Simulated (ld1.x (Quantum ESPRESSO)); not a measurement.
## Logarithmic derivatives: plutonium (Pu), TM

```
Element                 : Pu
Generator               : ld1.x (Quantum ESPRESSO) 7.5
Type                    : norm-conserving Troullier–Martins (Kleinman–Bylander form)
Functional              : PBE
Relativity              : scalar-relativistic
Frozen core             : [Xe] 4f14 5d10
Valence charge          : 16
Reference configuration : 5f6 6s2 6p6 6d0 7s2 7p0
Partial waves           : 6p (bound): rc 2.95 bohr; 6d (bound, empty): rc 0.95 bohr; 5f (bound): rc 1.55 bohr; 6s (bound): rc 1.80 bohr
Local potential         : the s channel
Core correction         : none
```

Occupied shells without a wave of their own: 7s. They enter only through the test configuration that unscreens the potential.

The phase is arctan(r·u′/u) with u = r·R(r), unwrapped; energies in Ry, scanned from -6 to 5 Ry. A pole is an energy at which the radial function vanishes at the test radius. The pseudo phase is shifted by a multiple of π to meet the all-electron one at the reference energy, and phase errors are pseudo minus all-electron; the curves can meet again beyond the range given. Levels narrower than the energy grid can be missing from the lists of poles. Where the grid stepped over a known ghost or core level, its pole and its step of π were put in at the level’s energy.

```tsv
channel	radius (bohr)	reference energy (Ry)	poles, all-electron	poles, pseudo	unbroken range about the reference energy with phases within 0.05 rad	phase error 1 Ry above the reference energy (rad)
s	3.20	-3.60	-3.58, 1.86	-3.58, 1.58	below -0.5	-0.000
p	3.20	-1.64	-1.50, 3.48	-1.50, 2.96	below 0.3	-0.005
d	3.20	-0.10	0.75	-0.68, 0.76	-0.7 to 2.6	+0.001
f	3.20	-0.14	-0.07, 3.51	-0.07, 3.53	the whole range	-0.000
```

Note: ghost state, extra bound levels that the all-electron valence spectrum of the same l lacks: d at -9.2 eV. A true bound ghost makes a file unfit for plane-wave use. The 6d radius (0.95 bohr) lies inside the outermost node of the all-electron wave (1.03 bohr), which a nodeless pseudo-wave cannot match soundly.

Phases in the p channel:

```json
{"E (Ry)": "-6.00", "all-electron": "1.435", "pseudo": "1.435"}
{"E (Ry)": "-5.48", "all-electron": "1.428", "pseudo": "1.428"}
{"E (Ry)": "-4.96", "all-electron": "1.419", "pseudo": "1.419"}
{"E (Ry)": "-4.44", "all-electron": "1.409", "pseudo": "1.408"}
{"E (Ry)": "-3.92", "all-electron": "1.395", "pseudo": "1.395"}
{"E (Ry)": "-3.40", "all-electron": "1.376", "pseudo": "1.375"}
{"E (Ry)": "-2.88", "all-electron": "1.346", "pseudo": "1.346"}
{"E (Ry)": "-2.36", "all-electron": "1.285", "pseudo": "1.284"}
{"E (Ry)": "-1.84", "all-electron": "0.755", "pseudo": "0.751"}
{"E (Ry)": "-1.32", "all-electron": "-1.674", "pseudo": "-1.675"}
{"E (Ry)": "-0.80", "all-electron": "-1.794", "pseudo": "-1.798"}
{"E (Ry)": "-0.28", "all-electron": "-1.897", "pseudo": "-1.909"}
{"E (Ry)": "0.24", "all-electron": "-2.089", "pseudo": "-2.134"}
{"E (Ry)": "0.76", "all-electron": "-2.709", "pseudo": "-2.990"}
{"E (Ry)": "1.28", "all-electron": "-3.995", "pseudo": "-4.197"}
{"E (Ry)": "1.80", "all-electron": "-4.428", "pseudo": "-4.511"}
{"E (Ry)": "2.32", "all-electron": "-4.576", "pseudo": "-4.631"}
{"E (Ry)": "2.84", "all-electron": "-4.652", "pseudo": "-4.700"}
{"E (Ry)": "3.36", "all-electron": "-4.702", "pseudo": "-4.753"}
{"E (Ry)": "3.88", "all-electron": "-4.743", "pseudo": "-4.805"}
{"E (Ry)": "4.40", "all-electron": "-4.781", "pseudo": "-4.871"}
{"E (Ry)": "4.92", "all-electron": "-4.824", "pseudo": "-4.987"}
```

The phases are scanned on a grid, which can step over a narrow ghost, so a range of agreement may be shorter than given.

Run time: the run behind this needed 2.7 s of wall time on one thread (processor not recorded).
